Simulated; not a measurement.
Consider the ligand exchange at a Ge–O bond: `C[O][Ge][SH]` + NH₃ → `[NH2][Ge][SH]` + CH₃OH.

Isolated molecules relaxed with PBE0-D4/def2-TZVP; ΔE leaves out vibrations. CCSD(T)/CBS adds triple-zeta CCSD(T) − MP2 to the extrapolated MP2 energy (def2 sets, frozen cores). This one scheme is used for every species. DFT in def2-TZVPP. B3LYP here is the variant with VWN-RPA as its local correlation; programs differ in this. HSE06 is defined as in plane-wave codes. For Ge outer-core shells are correlated without core-valence functions, which leaves a few kJ/mol of doubt a bond. Scalar relativity is left out up to krypton. One conformer a species, not always the lowest.

```csv
level,ΔE (kJ/mol),difference from CCSD(T)/CBS
LDA (SPW92),16.2,2.5
PBE-D4,18.9,5.2
BLYP-D4,25.6,11.9
r2SCAN-D4,16.3,2.6
B97M-V,22.2,8.5
PBE0-D4,12.6,-1.1
B3LYP-D4,19.9,6.2
r2SCANh-D4,14.2,0.5
r2SCAN0-D4,11.5,-2.2
BHLYP-D4,15.0,1.3
CAM-B3LYP-D4,16.8,3.1
ωB97X-V,14.1,0.4
ωB97M-V,14.7,1.0
B2PLYP,16.1,2.4
PBE-QIDH,9.9,-3.8
PBE,15.8,2.1
revPBE,14.0,0.3
BLYP,19.7,6.0
r2SCAN,15.4,1.7
PBE0,9.7,-4.0
B3LYP,15.0,1.3
r2SCANh,13.3,-0.4
r2SCAN0,10.4,-3.3
HSE06,9.7,-4.0
BHLYP,11.0,-2.7
LC-ωPBE,7.5,-6.2
RPA@PBE/def2-TZVPP,15.0,1.3
HF/def2-SVP,3.6,-10.1
MP2/def2-SVP,13.5,-0.2
CCSD/def2-SVP,12.1,-1.6
CCSD(T)/def2-SVP,14.6,0.9
HF/def2-TZVPP,5.5,-8.2
MP2/def2-TZVPP,14.4,0.7
SCS-MP2/def2-TZVPP,13.9,0.2
CCSD(T)/def2-TZVPP,14.7,1.0
HF/def2-QZVPP,6.1,-7.6
MP2/def2-QZVPP,14.0,0.3
SCS-MP2/def2-QZVPP,13.4,-0.3
HF/CBS(def2),6.2,-7.5
MP2/CBS(def2),13.3,-0.4
CCSD(T)/CBS,13.7,0
```

Largest T1 diagnostic among the species: 0.015.

The D4 term adds +4.8 kJ/mol with B3LYP and +2.8 kJ/mol with PBE0; it sums over pairs of atoms, weighted by their polarisabilities, and B3LYP, whose exchange is more repulsive, gets the larger term. From PBE to PBE0 (25 % exact exchange), in def2-TZVPP and without D4, ΔE moves by −6.1 kJ/mol.

CCSD(T)/CBS has its own doubt, a few kJ/mol and more with outer-core shells, so smaller differences from it don't rank the levels.

Wall-clock times of runs on species here (4 to 8 atoms): CCSD(T)/def2-SVP single point (4 runs), 0.51 to 4 s each on 2 to 4 threads; BHLYP-D4/def2-TZVPP single point (4 runs), 0.97 to 2.6 s each on 2 to 4 threads; B3LYP-D4/def2-TZVPP single point (4 runs), 0.83 to 3.8 s each on 2 to 4 threads; wB97X-V/def2-TZVPP single point (4 runs), 1.9 to 7 s each on 2 to 4 threads; PBE0-D4/def2-TZVP relaxation (4 runs), 2.4 to 29 s each on 2 to 4 threads; CCSD(T)/def2-QZVPP single point (2 runs), 10 to 87 s each on 2 threads. They ran on various AMD EPYC and Arm Neoverse processors (where recorded). Some hosts were shared, so the times are rough. The program was a development build.
